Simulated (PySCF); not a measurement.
Species: C5H7NO2Si.
Atom-mapped SMILES: `[CH2:1]=[N:2][C:3]1=[CH:4][CH2:5][O:6][C:7](=[O:8])[SiH2:9]1`

Structure used (GFN2-xTB), in Å, numbered top down from 1:
```xyz
16
C5H7NO2Si angstrom
C     -2.8627    0.4314   -0.2968
N     -1.9639    0.3423    0.5730
C     -0.6515    0.0363    0.3456
C     -0.2169   -1.1631   -0.0636
C      1.2438   -1.4916   -0.1530
O      2.0448   -0.5305   -0.8340
C      1.9963    0.7638   -0.4883
O      2.7363    1.5452   -1.0339
Si     0.6664    1.3248    0.7877
H     -3.8651    0.6728    0.0266
H     -2.6985    0.2972   -1.3682
H     -0.9077   -1.9623   -0.2937
H      1.6644   -1.6472    0.8515
H      1.3882   -2.4103   -0.7259
H      0.2628    2.6962    0.5110
H      1.1557    1.1038    2.1506
```

Probes without a nucleus sit at each ring's centroid and 1 Å off its mean plane on both sides; NICS is minus the shielding there, NICSzz its component along the normal. Level: GIAO PBE0/pcSseg-1 (PySCF, non-relativistic, gas phase) on the GFN2-xTB geometry, one conformer.

Ring bond lengths (Å), with Mayer bond orders in brackets: C3–C4 1.340 (1.77), C4–C5 1.500 (1.04), C5–O6 1.424 (0.88), O6–C7 1.341 (1.04), C7–Si9 1.927 (0.85), Si9–C3 1.895 (0.82).

Task: What do the NICS probes read (ppm)?

Result: 
```tsv
ring	type	NICS(0)	NICS(1), two faces	NICS(1)zz, two faces	rms pucker (Å)	centre to ring atoms, mean (Å)
C3–C4–C5–O6–C7–Si9	6-membered ring with O and Si; formal bonds 1 double, 5 single	-0.9	-1.0 / -2.8	1.6 / -1.0	0.26	1.52
```

Task: What can be read from them?

Result: 
- C3–C4–C5–O6–C7–Si9: mean NICS(1)zz 0.3 ppm, near zero. C5, Si9 have four or more neighbours, so the value isn't read as a sign of a π ring current.

Task: List the ring angles and the Hirshfeld charges of the ring atoms.

Result: 
- C3–C4–C5–O6–C7–Si9: C3 117.0° (-0.050 e), C4 122.0° (-0.075 e), C5 115.4° (+0.008 e), O6 120.5° (-0.108 e), C7 118.5° (+0.107 e), Si9 97.3° (+0.343 e); sum 690.7° against 720° for a flat convex ring.

Task: How shielded are the nuclei of the rings and their hydrogens (means over atoms taken as equivalent)?

Result: 
| atoms | environment | σ isotropic (ppm) |
| --- | --- | --- |
| C3 | vinylic carbon bearing nitrogen | 24.2 |
| C4 | alkene CH carbon | 69.1 |
| C5 | sp3 carbon bound to oxygen | 120.1 |
| O6 | oxygen singly bound to a carbonyl carbon | 75.9 |
| C7 | carbonyl carbon | 0.8 |
| Si9 | SiH2 silicon | 429.3 |
| H12 | vinylic hydrogen | 26.08 |
| H13 (×2) | methylene hydrogen | 26.71 |
| H15 (×2) | Si–H hydrogen | 27.25 |

Time: 30 s wall; peak memory 0.90 GiB. Hardware: an Arm Neoverse V2 with one thread, shared host. This is the whole shielding run at PBE0/pcSseg-1, SCF included.
